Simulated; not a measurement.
`BOC#CS`. The species carries charge 0 and has multiplicity 1.

Cartesian coordinates in Å:
```
B -1.1275 -0.9376 1.4023
O -1.2874 -0.2777 0.2153
C -0.3210 0.2359 -0.4813
C 0.5354 0.7294 -1.1649
S 1.6254 1.4590 -2.2150
H -2.1339 -1.3391 1.8946
H -0.0331 -1.0685 1.8590
H 2.7420 1.1986 -1.5100
```

Q: What are the harmonic wavenumbers in cm⁻¹ at PBE0-D4/def2-TZVP (finite differences of forces, unscaled)? (Best estimate.)

A: Computed: 38, 128, 190, 261, 332, 486, 523, 575, 974, 1006, 1033, 1082, 1260, 1372, 2367, 2605, 2675, 2723.

Q: Is this a minimum?

A: Yes, all 18 modes are real.

Q: Give the ideal-gas thermochemistry at 298.15 K and 1 bar (rigid rotor, harmonic oscillator; point group Cs, symmetry number 1).

A: Zero-point energy 117.4 kJ/mol; H(298) − E = 137.2 kJ/mol; entropy 337.3 J/(mol·K), of which translation 164.4, rotation 107.3, vibration 65.5; G(298) − E = 36.6 kJ/mol. Modes under 100 cm⁻¹ are hindered rotations or soft bends, so the harmonic entropy is rough.

Q: And at 400, 500, 600, 800 and 1000 K?

A: 
| T (K) | H − E (kJ/mol) | S (J/mol/K) | G − E (kJ/mol) |
| --- | --- | --- | --- |
| 400 | 147.4 | 366.7 | 0.7 |
| 500 | 158.7 | 391.8 | -37.2 |
| 600 | 170.9 | 414.1 | -77.5 |
| 800 | 197.7 | 452.5 | -164.3 |
| 1000 | 226.8 | 485.0 | -258.1 |

Q: Rotational constants (cm⁻¹)?

A: 1.483, 0.04889, 0.04733.

Wall-clock times of runs on this molecule (8 atoms): PBE0-D4/def2-TZVP relaxation, 38 s; PBE0-D4/def2-TZVP vibrational analysis, 2.6 min. They ran on 2 threads of Arm Neoverse V1. The hosts were shared, so the times are rough. The program was a development build.
